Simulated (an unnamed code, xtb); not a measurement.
Molecule: sum formula SiNH$_{4}$, charge 0, multiplicity 2. It need not be the lowest isomer of its formula. SMILES: [NH][SiH3]

Atoms: N1, Si2, H3, H4, H5, H6. Bonds: N1-Si2, N1-H3, Si2-H4, Si2-H5, Si2-H6.

Optimised bond lengths (Å) and angles (degrees) at several levels: GFN-FF with xtb; PBE/def2-TZVP with the unnamed code; r2SCAN/def2-TZVP with the unnamed code; B3LYP-D3(BJ)/def2-TZVP with the unnamed code; PBE0/def2-TZVP with the unnamed code; wB97X-V/def2-TZVP with the unnamed code; MP2/def2-TZVP with the unnamed code.

```json
[
 {"coordinate": "N1-Si2", "GFN-FF": "1.725", "PBE/def2-TZVP": "1.758", "r2SCAN/def2-TZVP": "(withheld)", "B3LYP-D3(BJ)/def2-TZVP": "1.755", "PBE0/def2-TZVP": "1.753", "wB97X-V/def2-TZVP": "1.757", "MP2/def2-TZVP": "1.763"},
 {"coordinate": "N1-H3", "GFN-FF": "0.981", "PBE/def2-TZVP": "1.033", "r2SCAN/def2-TZVP": "1.024", "B3LYP-D3(BJ)/def2-TZVP": "1.023", "PBE0/def2-TZVP": "1.023", "wB97X-V/def2-TZVP": "1.024", "MP2/def2-TZVP": "1.022"},
 {"coordinate": "Si2-H4", "GFN-FF": "1.469", "PBE/def2-TZVP": "1.505", "r2SCAN/def2-TZVP": "1.492", "B3LYP-D3(BJ)/def2-TZVP": "1.488", "PBE0/def2-TZVP": "1.492", "wB97X-V/def2-TZVP": "1.488", "MP2/def2-TZVP": "1.481"},
 {"coordinate": "Si2-H5", "GFN-FF": "1.469", "PBE/def2-TZVP": "1.501", "r2SCAN/def2-TZVP": "(withheld)", "B3LYP-D3(BJ)/def2-TZVP": "1.487", "PBE0/def2-TZVP": "1.491", "wB97X-V/def2-TZVP": "1.488", "MP2/def2-TZVP": "1.481"},
 {"coordinate": "Si2-H6", "GFN-FF": "1.467", "PBE/def2-TZVP": "1.492", "r2SCAN/def2-TZVP": "(withheld)", "B3LYP-D3(BJ)/def2-TZVP": "1.477", "PBE0/def2-TZVP": "1.481", "wB97X-V/def2-TZVP": "1.479", "MP2/def2-TZVP": "1.473"},
 {"coordinate": "Si2-N1-H3", "GFN-FF": "122.0", "PBE/def2-TZVP": "112.6", "r2SCAN/def2-TZVP": "(withheld)", "B3LYP-D3(BJ)/def2-TZVP": "112.9", "PBE0/def2-TZVP": "112.2", "wB97X-V/def2-TZVP": "112.4", "MP2/def2-TZVP": "112.2"},
 {"coordinate": "N1-Si2-H4", "GFN-FF": "110.0", "PBE/def2-TZVP": "105.7", "r2SCAN/def2-TZVP": "(withheld)", "B3LYP-D3(BJ)/def2-TZVP": "108.3", "PBE0/def2-TZVP": "108.4", "wB97X-V/def2-TZVP": "109.7", "MP2/def2-TZVP": "109.8"},
 {"coordinate": "N1-Si2-H5", "GFN-FF": "110.0", "PBE/def2-TZVP": "115.8", "r2SCAN/def2-TZVP": "(withheld)", "B3LYP-D3(BJ)/def2-TZVP": "111.7", "PBE0/def2-TZVP": "111.7", "wB97X-V/def2-TZVP": "109.8", "MP2/def2-TZVP": "109.9"},
 {"coordinate": "N1-Si2-H6", "GFN-FF": "108.9", "PBE/def2-TZVP": "108.6", "r2SCAN/def2-TZVP": "(withheld)", "B3LYP-D3(BJ)/def2-TZVP": "109.1", "PBE0/def2-TZVP": "109.1", "wB97X-V/def2-TZVP": "109.1", "MP2/def2-TZVP": "108.7"},
 {"coordinate": "H4-Si2-H5", "GFN-FF": "109.9", "PBE/def2-TZVP": "108.1", "r2SCAN/def2-TZVP": "(withheld)", "B3LYP-D3(BJ)/def2-TZVP": "108.6", "PBE0/def2-TZVP": "108.6", "wB97X-V/def2-TZVP": "109.0", "MP2/def2-TZVP": "109.3"}
]
```

Task: Complete the blanks.

Result: 
- N1-Si2, r2SCAN/def2-TZVP: 1.751
- Si2-H5, r2SCAN/def2-TZVP: 1.490
- Si2-H6, r2SCAN/def2-TZVP: 1.480
- Si2-N1-H3, r2SCAN/def2-TZVP: 112.8
- N1-Si2-H4, r2SCAN/def2-TZVP: 106.8
- N1-Si2-H5, r2SCAN/def2-TZVP: 113.7
- N1-Si2-H6, r2SCAN/def2-TZVP: 109.0
- H4-Si2-H5, r2SCAN/def2-TZVP: 108.4
